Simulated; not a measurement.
Values are calculated unless marked as measured or tabulated.
At+, 84 electrons, occupied as [Hg] 6p4.

Code: a radial shooting solver on a logarithmic mesh with Libxc functionals. Model: scalar-relativistic Kohn-Sham, PBE, spin-polarised, spherical densities, finite nucleus; open shells are filled with parallel spins first (spin-orbit coupling, left out, can overturn this in heavy ions); Fermi nuclear charge, rms radius 5.5391 fm.

Energy parts (eV):
part                       energy
total                  -622040.77
kinetic                 710133.95
electron-nucleus      -1557473.81
Hartree                 236476.94
exchange-correlation    -11177.86

Orbitals (lengths in bohr, moments of r in powers of bohr; <r^-3> diverges for s and p1/2; r(max) is where P^2 peaks):
orbital  occ.  eigenvalue (eV)    r(max)  <r^-3>   <1/r>
1s up       1        -95866.15  0.009303       -   107.2
1s down     1        -95866.11  0.009303       -   107.2
2s up       1        -17388.69   0.05433       -   25.21
2s down     1        -17388.68   0.05433       -   25.21
2p up       3        -14796.94   0.04555   34170   21.86
2p down     3        -14796.91   0.04555   34170   21.86
3s up       1        -4249.593    0.1533       -   9.337
3s down     1        -4249.570    0.1533       -   9.337
3p up       3        -3513.868    0.1542    8038   8.373
3p down     3        -3513.841    0.1542    8037   8.373
3d up       5        -2796.068    0.1257   952.5   7.833
3d down     5        -2796.044    0.1257   952.5   7.833
4s up       1        -1007.706    0.3435       -   4.040
4s down     1        -1007.667    0.3435       -   4.040
4p up       3        -766.6400    0.3636    2018   3.612
4p down     3        -766.5983    0.3636    2018   3.612
4d up       5        -497.7033    0.3684   213.6   3.255
4d down     5        -497.6564    0.3684   213.6   3.255
4f up       7        -203.4989    0.3275   44.99   2.883
4f down     7        -203.4462    0.3275   45.00   2.883
5s up       1        -195.3299    0.7362       -   1.741
5s down     1        -195.2167    0.7362       -   1.741
5p up       3        -125.8224    0.8196   409.0   1.498
5p down     3        -125.7127    0.8198   409.1   1.499
5d up       5         -48.6439    0.9649   30.84   1.169
5d down     5         -48.3954    0.9644   31.07   1.174
6s up       1         -28.3483     1.712       -  0.6684
6s down     1         -27.1457     1.697       -  0.6751
6p up       3         -15.0527     2.126   45.27  0.5133
6p down     1         -13.6826     2.116   45.24  0.5110

The highest occupied level is 6p down at -13.683 eV. For comparison, the ionisation energy in NIST's Atomic Spectra Database is 17.88 eV (semi-empirical). In exact Kohn-Sham theory the highest level is minus the ionisation energy, but local and semilocal functionals leave it too shallow, through self-interaction and a potential that decays too fast; potentials with the right tail come closer. The electron density at the nucleus is 3.807e+06 e/bohr^3 (large components only). The density falls to 0.001 e/bohr^3 at r = 4.32 bohr. Summed over all electrons, <r^2> = 63.85 bohr^2, which gives a Langevin (diamagnetic) susceptibility term of -50.6 x 10^-6 cm^3/mol.

Run time: the run behind this took 0.32 s (wall time) on one thread (processor not recorded).
